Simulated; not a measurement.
Input file:

```yaml
crystal:
  periodic: [false, false, false]
  atoms:
    - { symbol: Al, position_ang: [0.5347, -1.323, -0.2314] }
    - { symbol: O, position_ang: [0.68, 0.2381, -1.7421] }
    - { symbol: F, position_ang: [-0.3384, -2.5861, -0.84] }
    - { symbol: F, position_ang: [1.9049, -1.63, 0.6402] }
    - { symbol: H, position_ang: [0.0484, 0.4837, -0.6581] }
    - { symbol: Si, position_ang: [-0.7001, 0.7245, 1.0448] }
    - { symbol: H, position_ang: [0.7609, 0.796, -2.516] }
    - { symbol: H, position_ang: [-0.7167, 0.2463, 2.4329] }
    - { symbol: H, position_ang: [-0.0649, 2.0519, 1.1437] }
    - { symbol: H, position_ang: [-2.109, 0.9987, 0.7259] }
basis:
  gaussian: { orbitals: def2-SVP }
hamiltonian:
  xc: pbe0
  dispersion: d4
relax:
  f_tol: 0.15
  max_steps: 25
  restrain:
    - { distance: [0, 5], at: 2.32, k: 30.0 }
    - { distance: [4, 1], at: 0.97, k: 30.0 }
    - { distance: [0, 1], at: 3.17, k: 30.0 }
    - { distance: [4, 5], at: 2.72, k: 30.0 }
```

Launched with:

```bash
$ dft run input.yaml --threads 2 --pin off --max-ram 3072MiB --backend cpu --events-out ev --progress --plain --runs-dir out
```

Hardware: 2 threads of Intel(R) Xeon(R) 6975P-C (Granite Rapids), on a shared host.

Task: Roughly how long does this run take, and how much memory?

Result: 26 s, with a peak of 0.24 GiB, for 18 ionic steps.
